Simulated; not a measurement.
`C=C[SiH](F)S[SiH2]Cl` + `BO` → `BO[SiH](F)C=C` + `S[SiH2]Cl`  (ligand exchange at the Si–S bond)

Gas-phase electronic energies from the program, PBE0-D4/def2-TZVP geometries. CCSD(T)/CBS adds triple-zeta CCSD(T) − MP2 to the extrapolated MP2 energy (def2 sets, frozen cores). This one scheme is used for every species. Functionals use def2-TZVPP. Each species was taken in one conformer, which may not be the lowest.

```
             level  ΔE (kcal/mol)  difference from CCSD(T)/CBS
            PBE-D4           -2.9                          4.2
               PBE           -5.2                          1.9
              PBE0           -6.3                          0.8
     HF/def2-TZVPP          -14.9                         -7.8
SCS-MP2/def2-TZVPP           -8.3                         -1.2
   CCSD/def2-TZVPP           -9.3                         -2.2
     HF/def2-QZVPP          -15.5                         -8.4
    MP2/def2-QZVPP           -6.1                          1.0
SCS-MP2/def2-QZVPP           -8.1                         -1.0
     MP2/CBS(def2)           -5.6                          1.5
       CCSD(T)/CBS           -7.1                            0
```

Largest T1 diagnostic among the species: 0.014.

The D4 term adds +3.7 kcal/mol with B3LYP and +2.2 kcal/mol with PBE0; it sums over pairs of atoms, weighted by their polarisabilities, and B3LYP, whose exchange is more repulsive, gets the larger term. In def2-TZVPP, CCSD(T) changes the Hartree–Fock value by +7.0 kcal/mol (the triples alone add +1.4 kcal/mol) and MP2 changes it by +8.6 kcal/mol.

B3LYP here is the variant with VWN-RPA as its local correlation; programs differ in this.

CCSD(T)/CBS has its own doubt, a few kJ/mol and more with outer-core shells, so smaller differences from it don't rank the levels.

Wall times of runs on species here (5 to 13 atoms): PBE-D4/def2-TZVPP single point (4 runs), 0.75 to 5.5 s each on 2 to 4 threads, plus one NVIDIA H100 GPU for one of the runs; MP2/def2-QZVPP single point (3 runs), 6.5 to 28 s each on 2 to 4 threads, plus one NVIDIA H100 GPU for one of the runs; PBE0-D4/def2-TZVP vibrational analysis (2 runs), 13 to 44 s each on 2 threads; CCSD(T)/def2-QZVPP single point, 37 s on 2 threads. They ran on AMD EPYC 7R13 or Arm Neoverse V1 (where recorded). Some hosts and some GPUs were shared, so the times are rough. The program was a development build.
